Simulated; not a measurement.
The gradient vanishes at this geometry of GaBr2.

```xyz
3

Ga     0.6393     0.3945     0.1627
Br    -0.8340     1.1936    -1.4345
Br     0.1946    -1.5881     1.2717
```
Charge 0, spin multiplicity 2.

A frequency calculation with PBE0/def2-TZVP, unrestricted as run follows. What does it show?

Minimum. Harmonic wavenumbers (cm⁻¹): 77, 250, 314. At this point <S²> = 0.75.
